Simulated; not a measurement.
trisilane (H$_{8}$Si$_{3}$), singlet, at a GFN2-xTB geometry; B3LYP/6-31G*.

A correct input:

Here is a job for the program.
Input:
```yaml
crystal:
  periodic: [false, false, false]
  atoms:
    - {symbol: Si, position_ang: [1.84434748, 0.77811444, -0.03231500]}
    - {symbol: Si, position_ang: [0.16416537, -0.81270586, -0.09228709]}
    - {symbol: Si, position_ang: [-1.99843538, -0.01529745, 0.11893695]}
    - {symbol: H, position_ang: [3.19901703, 0.23312390, -0.14758428]}
    - {symbol: H, position_ang: [1.70184530, 1.75355602, -1.11706786]}
    - {symbol: H, position_ang: [1.81606434, 1.54371778, 1.21735150]}
    - {symbol: H, position_ang: [0.41379658, -1.82450880, 0.94977864]}
    - {symbol: H, position_ang: [0.27643206, -1.59248980, -1.33779706]}
    - {symbol: H, position_ang: [-2.32028977, 0.95246609, -0.93389650]}
    - {symbol: H, position_ang: [-2.19373438, 0.68155636, 1.39358787]}
    - {symbol: H, position_ang: [-3.03421581, -1.04897755, 0.05493974]}
basis:
  gaussian:
    orbitals: 6-31G*
hamiltonian:
  xc: b3lyp
```

It converges to -873.27949 Eh.

Edit:
Input:
```diff
 hamiltonian:
-  xc: b3lyp
+  xc: b3yp
```

Problem. What does the program do after this edit?

Solution. The functional is misspelt as b3yp. The program stops before any SCF cycle: `Error: YAML parse error: error: line 19 column 7: hamiltonian.xc: unknown variant 'b3yp', expected one of 'lda', 'lda-pw', 'pw92', 'pbe', 'pbesol', 'rpbe', 'revpbe', 'blyp', 'pbe0', 'revpbe0', 'b3lyp', 'b3lyp5', 'hse06', 'wpbeh', 'hiss', 'lc_wpbe', 'cam_b3lyp'`.

Edit:
Input:
```diff
   gaussian:
-    orbitals: 6-31G*
+  orbitals: 6-31G*
 hamiltonian:
```

Problem. Predict the outcome of the edited job.

Solution. The block under gaussian lost its indent. The program stops before any SCF cycle: `Error: YAML parse error: error: line 16 column 11: 'gaussian:' is empty; name the basis at 'orbitals', or remove the key`.

Edit:
```diff
   xc: b3lyp
+total_charge: 0.5
```

Problem. Predict the outcome of the edited job.

Solution. The charge isn't a whole number. The program stops before any SCF cycle: `Error: invalid value for 'total_charge': a molecule in open space takes a whole number`.

Edit:
```diff
 crystal:
-  periodic: [false, false, false]
   atoms:
```

Problem. What does the program do after this edit?

Solution. periodic was left out. The program stops before any SCF cycle: `Error: YAML parse error: error: line 2 column 3: crystal: missing field 'lattice' (a structure is typed as 'lattice' and 'atoms', a molecule's as 'atoms' in Å alone, or read from a run's directory, 'checkpoint')`.
